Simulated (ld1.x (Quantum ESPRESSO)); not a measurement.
**Logarithmic derivatives: Tb, ultrasoft**

* Element: Tb
* Generator: ld1.x (Quantum ESPRESSO) 7.5
* Type: ultrasoft
* Functional: LDA (PZ)
* Relativity: scalar-relativistic
* Frozen core: [Kr] 4d10
* Valence charge: 19
* Reference configuration: 4f8 5s2 5p6 5d1 6s2 6p0
* Partial waves: 5s (bound): rcut 1.70, rcutus 2.10 bohr; 6s (bound): rcut 1.70, rcutus 2.10 bohr; 5p (bound): rcut 2.15, rcutus 2.70 bohr; 6p (bound, empty): rcut 2.15, rcutus 2.70 bohr; 5d (bound): rcut 2.75, rcutus 2.95 bohr; 5d channel at 2.55 Ry: rcut 2.75, rcutus 2.95 bohr; 4f (bound): rcut 1.05, rcutus 1.30 bohr; 4f channel at -0.35 Ry: rcut 1.05, rcutus 1.30 bohr
* Local potential: all-electron potential smoothed inside 1.10 bohr (lloc = -1)
* Core correction: a·sin(br)/r model core, default radius (core density twice the valence density)
* Augmentation charge: PSQ, radius 0.85 bohr

The phase is arctan(r·u′/u) with u = r·R(r), unwrapped; energies in Ry, scanned from -6 to 5 Ry. A pole is an energy at which the radial function vanishes at the test radius. The pseudo phase is shifted by a multiple of π to meet the all-electron one at the reference energy, and phase errors are pseudo minus all-electron; the curves can meet again beyond the range given. Levels narrower than the energy grid can be missing from the lists of poles.

For each channel, where are the poles, and over which energies does the pseudopotential scatter like the atom?

```json
{"channel": "s", "radius (bohr)": "3.22", "reference energy (Ry)": "-0.32", "poles, all-electron": "-3.76, 1.48", "poles, pseudo": "-3.76, 1.49", "unbroken range about the reference energy with phases within 0.05 rad": "below 3.6", "phase error 1 Ry above the reference energy (rad)": "+0.001"}
{"channel": "p", "radius (bohr)": "3.22", "reference energy (Ry)": "-0.10", "poles, all-electron": "-1.99, 2.60", "poles, pseudo": "-1.99, -0.32, 0.25", "unbroken range about the reference energy with phases within 0.05 rad": "-0.2 to 0.0", "phase error 1 Ry above the reference energy (rad)": "-1.121"}
{"channel": "d", "radius (bohr)": "3.22", "reference energy (Ry)": "-0.19", "poles, all-electron": "0.30, 4.62", "poles, pseudo": "0.30, 4.28", "unbroken range about the reference energy with phases within 0.05 rad": "below 4.6", "phase error 1 Ry above the reference energy (rad)": "-0.004"}
{"channel": "f", "radius (bohr)": "3.22", "reference energy (Ry)": "-0.67", "poles, all-electron": "-0.66, 2.76", "poles, pseudo": "-0.66, 2.75", "unbroken range about the reference energy with phases within 0.05 rad": "the whole range", "phase error 1 Ry above the reference energy (rad)": "-0.000"}
```

Note: ghost state, extra bound levels that the all-electron valence spectrum of the same l lacks: s at -122.9 eV (p not tested). A true bound ghost makes a file unfit for plane-wave use. Its overlap operator is not positive definite in a basis up to 400 Ry (lowest eigenvalue p -0.76), so the file is unfit for use: the generalised eigenproblem breaks down once the basis is large enough, and its test numbers describe a broken file.

Phases in the s channel:

```json
{"E (Ry)": "-6.00", "all-electron": "1.434", "pseudo": "1.434"}
{"E (Ry)": "-5.48", "all-electron": "1.426", "pseudo": "1.426"}
{"E (Ry)": "-4.96", "all-electron": "1.416", "pseudo": "1.416"}
{"E (Ry)": "-4.44", "all-electron": "1.402", "pseudo": "1.402"}
{"E (Ry)": "-3.92", "all-electron": "1.357", "pseudo": "1.357"}
{"E (Ry)": "-3.40", "all-electron": "-1.748", "pseudo": "-1.747"}
{"E (Ry)": "-2.88", "all-electron": "-1.777", "pseudo": "-1.777"}
{"E (Ry)": "-2.36", "all-electron": "-1.810", "pseudo": "-1.810"}
{"E (Ry)": "-1.84", "all-electron": "-1.859", "pseudo": "-1.859"}
{"E (Ry)": "-1.32", "all-electron": "-1.949", "pseudo": "-1.949"}
{"E (Ry)": "-0.80", "all-electron": "-2.175", "pseudo": "-2.175"}
{"E (Ry)": "-0.28", "all-electron": "-3.145", "pseudo": "-3.145"}
{"E (Ry)": "0.24", "all-electron": "-4.303", "pseudo": "-4.302"}
{"E (Ry)": "0.76", "all-electron": "-4.575", "pseudo": "-4.574"}
{"E (Ry)": "1.28", "all-electron": "-4.684", "pseudo": "-4.683"}
{"E (Ry)": "1.80", "all-electron": "-4.752", "pseudo": "-4.750"}
{"E (Ry)": "2.32", "all-electron": "-4.810", "pseudo": "-4.806"}
{"E (Ry)": "2.84", "all-electron": "-4.877", "pseudo": "-4.867"}
{"E (Ry)": "3.36", "all-electron": "-4.984", "pseudo": "-4.959"}
{"E (Ry)": "3.88", "all-electron": "-5.250", "pseudo": "-5.152"}
{"E (Ry)": "4.40", "all-electron": "-6.420", "pseudo": "-5.870"}
{"E (Ry)": "4.92", "all-electron": "-7.410", "pseudo": "-7.198"}
```

Cost: the calculation behind this took 2.5 s of wall time on one thread (processor not recorded).
